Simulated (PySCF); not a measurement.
# Static response to an electric field

Compound: C4H9ClSi.
SMILES with atom numbers: `[SiH3:1][C@H:2]1[CH2:3][C@H:4]([Cl:5])[CH2:6]1` (hydrogens: H7, H8, H9 on Si1; H10 on C2; H11, H12 on C3; H13 on C4; H14, H15 on C6)

Geometry (GFN2-xTB, Å), atoms numbered from 1 in this order:
```xyz
15
C4H9ClSi angstrom
Si    -2.0033   -0.2010    0.1527
C     -0.3360    0.6884   -0.0506
C      0.7229    0.3160    1.0075
C      1.4002   -0.5713   -0.0357
Cl     3.1678   -0.4185   -0.1688
C      0.5806    0.0944   -1.1398
H     -1.7675   -1.6393    0.2910
H     -2.8143    0.0575   -1.0369
H     -2.6579    0.3127    1.3559
H     -0.4835    1.7649   -0.1521
H      1.3474    1.1588    1.2991
H      0.3763   -0.1931    1.9052
H      1.1883   -1.6332    0.0873
H      0.1252   -0.5811   -1.8620
H      1.1494    0.8528   -1.6748
```

Level: PBE0/def2-SVPD (PySCF), static field, nuclei fixed, core orbitals frozen in the response. The polarisability tensor in these axes (au):

```
x   107.68  -1.63  -1.79
y    -1.63  73.84   0.56
z    -1.79   0.56  78.29
```

Task: What are the eigenvalues, a third of the trace, and Δα (Δα² = ½Σ(αi − αj)² over the three pairs)?

Result: Principal values 73.72, 78.23 and 107.87 au; mean 86.60 au = 12.83 Å³ = 14.28 × 10⁻⁴⁰ C²·m²/J; Δα = 32.13 au (37 % of the mean).

Task: What is the dipole moment, and where does it point?

Result: (-1.78, 0.39, 0.08) D, 1.82 D in size, pointing from the negative to the positive side. Measured along this direction, the outermost atoms are Cl5 at the negative end and H9 and H8 at the positive end.

Task: What molar refraction does this α imply?

Result: Lorentz–Lorenz: R = (4π/3)N_A α = 2.5225 cm³/(mol·Å³) × 12.83 Å³ = 32.4 cm³/mol, in the limit of long wavelengths.

Task: Find the Langevin capture rate constant for H3+ (3.023 u) meeting this molecule (120.016 u), k = 2.342 × 10⁻⁹ cm³/s × √(α in Å³ / reduced mass in u).

Result: The reduced mass is 2.95 u, so k = 4.89 × 10⁻⁹ cm³/s. The formula leaves out the permanent dipole, which adds to the capture rate.

Task: Rayleigh depolarisation ratio (linearly polarised light, static tensor)?

Result: ρ = 3Δα²/(45ᾱ² + 4Δα²) = 3097.7/(337507 + 4130.3) = 0.00907.

The structure is a single GFN2-xTB conformer in the gas phase; no vibrational or solvent corrections.

The TDDFT PBE0/def2-SVPD run behind this (15 atoms in its input) took 32 s of wall time on one thread of Arm Neoverse V1, with a peak memory of 0.84 GiB. The host was shared, so the time is rough.
